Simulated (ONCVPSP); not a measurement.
Building the ONCV potential for lead (Pb) (PBE, fully relativistic).

- Element: Pb
- Generator: ONCVPSP 4.0.1
- Type: optimised norm-conserving Vanderbilt (ONCV)
- Functional: PBE
- Relativity: fully relativistic
- Frozen core: [Xe] 4f14 5d10
- Valence charge: 4
- Reference configuration: 6s2 6p2
- Partial waves: 6s: rc 1.75 bohr, ncon 3, nbas 7, qcut 4.2 1/bohr, 1 projector; 6p: rc 2.70 bohr, ncon 5, nbas 8, qcut 3.4 1/bohr, 3 projectors, debl 1.5 Ha; d scattering state at 0.42 Ha: rc 2.50 bohr, ncon 4, nbas 8, qcut 3.3 1/bohr, 2 projectors, debl 2.1 Ha
- Local potential: polynomial inside 1.15 bohr (lpopt 5, dvloc0 3 Ha)
- Core correction: none

Open shells are filled in proportion to 2j + 1.

All-electron outer shells of the reference configuration (PBE, scalar-relativistic, ld1.x):

```
shell  level (eV)  outermost node (bohr)  outermost maximum (bohr)
   5p      -85.83                   0.49                      0.88
   5d      -21.18                   0.52                      1.07
   6s      -12.04                   1.01                      1.95
   6p       -3.50                   1.18                      2.67
```

Does the generator finish with these settings?

No. ONCVPSP 4.0.1 stopped with "ERROR pspot: first pseudo wave function has node, program will stop": the optimised pseudo-wave of the first projector has a node, so the radial equation cannot be inverted for a potential. It happened in the s channel.

Run time: the ONCVPSP run behind this lasted 0.21 s of wall time on one thread (processor not recorded).
